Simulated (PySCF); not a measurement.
## Computed properties of Ga(H)(Me)2(OH2) (C2H9GaO), SMILES O.[CH3][GaH][CH3] (of its parts, which are bonded in the computed structure), neutral, multiplicity 1

Ga(H)(Me)2(OH2) (C₂H₉GaO), SMILES O.[CH3][GaH][CH3] (of its parts, which are bonded in the computed structure), neutral, multiplicity 1. The structure is a stationary point at B3LYP-D3(BJ)/def2-SVP. The structure was generated by enumeration; whether it is a known compound was not checked. The values are those of a single conformer. All values are computed for the isolated molecule unless a solvent is named; none is compared with measurement here.

**Structure.** All 33 harmonic modes at B3LYP-D3(BJ)/def2-SVP (PySCF) are real, so it is a minimum.

**Vibrations.** The strongest infrared lines (harmonic, unscaled, degenerate partners summed) lie at 1853 cm⁻¹ (299 km/mol, H 99 %), 402 cm⁻¹ (225 km/mol, H 95 %), 3872 cm⁻¹ (106 km/mol, H 93 %). The softest mode is at 73 cm⁻¹ and the zero-point energy is 63.9 kcal/mol.

**Electronic structure.** r2SCAN/def2-TZVP (PySCF) places the frontier levels at -6.11 and -0.50 eV, a gap of 5.61 eV, and gives a dipole moment of 3.39 D and a mean polarisability of 63.9 bohr³. PBE/def2-TZVP (PySCF) at the same geometry gives -5.87 and -1.15 eV, so its gap is 0.89 eV narrower. An orbital gap is neither the optical nor the fundamental gap.

**Excitations.** TDA-B3LYP/def2-SVPD (PySCF) has S1 at 5.18 eV (240 nm, f = 0.002, weak); the most intense of the 10 singlets computed lies at 7.38 eV (f = 0.15). T1 (TDA) is at 5.10 eV, 0.08 eV under S1. TDA-PBE/def2-SVPD (PySCF) puts S1 at 4.57 eV. No vertical singlet excitation falls in the visible range (under 3.1 eV).

**NMR.** GIAO shifts at PBE0/pcSseg-1 (PySCF) (non-relativistic, atoms alike by connectivity averaged): ¹³C at -3.1 ppm against TMS; ¹H from 0.1 to 5.4 ppm against TMS.
